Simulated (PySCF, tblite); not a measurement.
Isomers of C8H8ClP. Method: GFN2-xTB as coded in tblite; computed harmonic values from a numerical Hessian at the method's own geometry, unscaled. The method is semi-empirical: single wavenumbers can be off by several per cent or more. One conformer each.

Electronic energies: PBE0/pcSseg-1 single points on the GFN2-xTB geometries (PySCF, gas phase).

```tsv
SMILES	electronic energy, lowest = 0 (kJ/mol)
Clc1ccc(P2CC2)cc1	0.0
Clc1cc(C2CC2)ccp1	41.1
Clc1ccc(C2CC2)pc1	39.2
Clc1cpcc(C2CC2)c1	36.2
Clc1ccpc(C2CC2)c1	40.0
Clc1pcccc1C1CC1	48.1
```

Q: How do GFN2-xTB zero-point energies change the relative energies?

A: 
| SMILES | ZPE (kJ/mol) | of it from modes above 1550 cm⁻¹ | electronic (kJ/mol) | with ZPE, lowest = 0 (kJ/mol) | lowest mode (cm⁻¹) | rings |
| --- | --- | --- | --- | --- | --- | --- |
| Clc1ccc(P2CC2)cc1 | 347.4 | 165.8 | 0.0 | 0.0 | 44 | 2 |
| Clc1cpcc(C2CC2)c1 | 351.7 | 147.4 | 36.2 | 40.5 | 61 | 2 |
| Clc1ccc(C2CC2)pc1 | 350.8 | 146.9 | 39.2 | 42.6 | 46 | 2 |
| Clc1ccpc(C2CC2)c1 | 350.7 | 146.7 | 40.0 | 43.3 | 51 | 2 |
| Clc1cc(C2CC2)ccp1 | 351.9 | 156.5 | 41.1 | 45.6 | 61 | 2 |
| Clc1pcccc1C1CC1 | 351.3 | 147.1 | 48.1 | 52.0 | 53 | 2 |

The zero-point energies span 4.5 kJ/mol, from `Clc1ccc(P2CC2)cc1` to `Clc1cc(C2CC2)ccp1`. The order is unchanged.

Q: And how do the electronic energies of GFN2-xTB itself compare?

A: `Clc1ccc(P2CC2)cc1` 0.0; `Clc1cpcc(C2CC2)c1` 10.0; `Clc1ccc(C2CC2)pc1` 7.9; `Clc1ccpc(C2CC2)c1` 10.2; `Clc1cc(C2CC2)ccp1` 17.6; `Clc1pcccc1C1CC1` 24.5 kJ/mol, lowest = 0. Against the energies above, taken from the same isomer `Clc1ccc(P2CC2)cc1`, the largest difference is 31.3 kJ/mol.

Q: What do entropy and thermal enthalpy add at 298.15 K and 1 bar (rigid rotor, harmonic oscillator, one conformer each)?

A: 
```csv
SMILES,point group,symmetry number,S (J/(mol K)),H − H(0) (kJ/mol),ZPE + H − H(0) − TS (kJ/mol)
Clc1ccc(P2CC2)cc1,Cs,1,411.9,27.76,252.4
Clc1cpcc(C2CC2)c1,Cs,1,404.1,27.09,258.3
Clc1ccc(C2CC2)pc1,Cs,1,405.2,27.21,257.2
Clc1ccpc(C2CC2)c1,Cs,1,405.0,27.18,257.2
Clc1cc(C2CC2)ccp1,Cs,1,404.6,27.16,258.4
Clc1pcccc1C1CC1,C1,1,407.1,27.41,257.4
```

Wall times with 18 atoms in the input, where recorded: PBE0/pcSseg-1 NMR shielding in PySCF (6 runs), 32 s to 2.2 min each. They ran on one thread of Arm Neoverse V1 or Intel Xeon 6975P-C (where recorded). Each time covers all that its run computed. Some hosts were shared, so the times are rough.
